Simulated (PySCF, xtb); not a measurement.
Ga2(mu-NMe2)2(H)4 (C4H16Ga2N2), SMILES C[N](C)[GaH2].C[N](C)[GaH2] (of the two monomers; the molecule is their bridged dimer), neutral, multiplicity 1.

Harmonic wavenumbers (cm⁻¹) from GFN2-xTB run with xtb at its own minimum, in rising order: 29, 111, 121, 128, 143, 144, 160, 198, 199, 203, 212, 226, 242, 253, 371, 414, 419, 425, 438, 440, 448, 464, 569, 590, 671, 681, 932, 944, 1036, 1038, 1084, 1085, 1144, 1145, 1151, 1155, 1214, 1215, 1401, 1405, 1412, 1416, 1457, 1460, 1467, 1470, 1476, 1478, 1482, 1484, 1648, 1656, 1690, 1704, 2881, 2883, 2886, 2887, 2894, 2894, 2899, 2900, 2924, 2932, 2937, 2938.

Question: What does r2SCAN-D4/def2-SVP run with PySCF give at its own minimum? (An estimate is asked for; the answer gives what the named calculation found.)

Answer: 27, 165, 165, 193, 197, 198, 217, 245, 247, 258, 261, 275, 288, 292, 421, 452, 480, 495, 509, 512, 523, 531, 683, 697, 731, 738, 947, 968, 1062, 1062, 1109, 1110, 1168, 1177, 1180, 1182, 1246, 1248, 1417, 1421, 1444, 1447, 1449, 1452, 1463, 1466, 1469, 1472, 1487, 1488, 1948, 1956, 1960, 1965, 2989, 2989, 2992, 2993, 3063, 3063, 3071, 3071, 3132, 3133, 3143, 3143. Paired by order, the mean absolute difference is 76 cm⁻¹ and the zero-point energies are 114.9 and 122.0 kcal/mol.
